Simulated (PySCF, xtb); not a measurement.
1,1-difluoro-2-methylprop-1-ene (C4H6F2), SMILES C(F)(=C(C)C)F.

GFN2-xTB (xtb 6.7.1) at its own geometry gives an orbital gap of 5.11 eV and a dipole moment of 3.29 D.

Coordinates come from a PBE0-D3(BJ)/def2-SVP optimisation.

What does PySCF with PBE/def2-TZVP give? (The exact figures need the calculation; the answer reports its results.)

gap 5.51 eV (levels -5.57 and -0.06 eV), dipole 1.49 D.
